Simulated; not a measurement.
Valence configurations of the protactinium ion Pa+ (all share [Rn]). Method: scalar-relativistic Kohn-Sham, PBE, spin-polarised, spherical densities, finite nucleus; open shells are filled with parallel spins first (spin-orbit coupling, left out, can overturn this in heavy ions); Fermi nuclear charge, rms radius 5.6995 fm; computed with a radial shooting solver on a logarithmic mesh with Libxc functionals. Energies are relative to 5f2 7s2; eigenvalues in eV for spin up.

[
 {"valence": "5f2 7s2", "E (eV)": "0.000", "moment (Bohr magnetons)": "2", "e(5f)": "-9.980", "e(6d)": "-", "e(7p)": "-", "e(7s)": "-9.831"},
 {"valence": "5f2 6d1 7s1", "E (eV)": "0.338", "moment (Bohr magnetons)": "4", "e(5f)": "-8.782", "e(6d)": "-8.374", "e(7p)": "-", "e(7s)": "-9.621"},
 {"valence": "5f3 7s1", "E (eV)": "0.638", "moment (Bohr magnetons)": "4", "e(5f)": "-6.326", "e(6d)": "-", "e(7p)": "-", "e(7s)": "-8.975"},
 {"valence": "5f1.5 6d0.5 7s2", "E (eV)": "0.815", "moment (Bohr magnetons)": "2", "e(5f)": "-11.458", "e(6d)": "-9.435", "e(7p)": "-", "e(7s)": "-10.189"},
 {"valence": "5f2 6d2", "E (eV)": "1.640", "moment (Bohr magnetons)": "4", "e(5f)": "-7.604", "e(6d)": "-7.595", "e(7p)": "-", "e(7s)": "-"},
 {"valence": "5f1.5 6d2 7p0.5", "E (eV)": "3.338", "moment (Bohr magnetons)": "4", "e(5f)": "-10.138", "e(6d)": "-8.965", "e(7p)": "-5.850", "e(7s)": "-"},
 {"valence": "5f2 7s1 7p1", "E (eV)": "3.373", "moment (Bohr magnetons)": "4", "e(5f)": "-11.235", "e(6d)": "-", "e(7p)": "-6.749", "e(7s)": "-10.974"},
 {"valence": "5f4", "E (eV)": "4.093", "moment (Bohr magnetons)": "4", "e(5f)": "-3.773", "e(6d)": "-", "e(7p)": "-", "e(7s)": "-"},
 {"valence": "5f1 7s2 7p1", "E (eV)": "6.302", "moment (Bohr magnetons)": "2", "e(5f)": "-15.662", "e(6d)": "-", "e(7p)": "-7.281", "e(7s)": "-11.919"},
 {"valence": "5f0.5 6d0.5 7s2 7p1", "E (eV)": "8.528", "moment (Bohr magnetons)": "2", "e(5f)": "-17.297", "e(6d)": "-12.406", "e(7p)": "-7.413", "e(7s)": "-12.247"}
]

NIST lists [Rn] 5f2 7s2 as the ground configuration; this level of theory agrees among the configurations tried. The energies are those of spherical high-spin densities, not of single terms.

Time and hardware: 10 timed runs behind this needed 0.53 to 0.89 s of wall time each (median 0.83 s), on one thread (processor not recorded).
